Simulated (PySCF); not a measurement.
Does the structure fit the spectrum?

A compound C$_{3}$H$_{8}$O$_{2}$Si$_{2}$ gives the data below (simulated from a calculation) and was assigned the structure `O=C/C=C\O[SiH2][SiH3]`.

¹³C{¹H} NMR (computed): δ 250.8 (CH), 144.8 (CH2), 139.9 (CH).

¹H NMR (500 MHz, computed): δ 12.25 (s, 1H), 6.65 (m, 1H), 6.40 (m, 1H), 6.38 (m, 1H), 3.46 (s, 3H), 2.28 (br s, 1H).

Computed data (PySCF 2.14): coordinates at the GFN2-xTB level, GIAO PBE0/pcSseg-1 shieldings. Single conformer, no solvent, rapidly exchanging positions averaged, no relativistic terms.

Chemical shifts δ = σref − σ; ¹H (σ = 31.72 ppm) and ¹³C (σ = 186.93 ppm) vs TMS, all at this level.

(1) Compare with the shifts computed for the proposed structure, pairing carbons in order of shift.

(2) Which isomer fits?

Results:

(1) Atom-mapped SMILES (the numbers label the heavy atoms): `[O:1]=[CH:2]/[CH:3]=[CH:4]\[O:5][SiH2:6][SiH3:7]`. Hydrogens are named by the atom that carries them.

```tsv
atom	computed for proposal	given list	difference
C2	194.6	250.8	-56.2
C4	172.7	144.8	+27.9
C3	110.5	139.9	-29.4
```

The rms difference is 40.0 ppm and the largest -56.2 ppm at C2 (aldehyde carbonyl carbon). The carbon types in order of shift don't match either: CH, CH, CH for the proposal against CH, CH2, CH in the data. The proposal doesn't fit.

(2) SMILES C=C[Si@@](O)([SiH3])C=O.

- Carbon types of the structure: 2 × CH, 1 × CH2, leaving 4 H on heteroatoms.
- δC 250.8: carbonyl carbon.
- δC 144.8: terminal =CH2 carbon; an sp2 carbon of a C=C bond.
- δC 139.9: alkene CH; the olefinic region.
- δH 12.25: hydrogen on a carbonyl carbon.

This is the structure that produced the data.

The OH or NH signal is concentration- and solvent-dependent in practice; the value given is the gas-phase one. Shifts are as computed. Against solution values, carbons near 30 ppm lie about +3 ppm off and those near 130 ppm about +5 ppm. Of 1309 compounds with measured shifts, 239 miss one by over three times the rms of a fit or turn the order of signals round; such compounds aren't used in these exercises. No couplings were computed; multiplicities are counted from neighbouring protons, with m where these are inequivalent, close in shift, in a saturated or five-membered ring or joined by F or P, and br s for small geminal =CH2 splittings.

Of two timed runs behind this (PBE0/pcSseg-1 NMR shielding; inputs of 15 atoms), the shorter needed 44 s of wall time and the longer 46 s, on one thread of Arm Neoverse N1. The hosts were shared with other jobs.
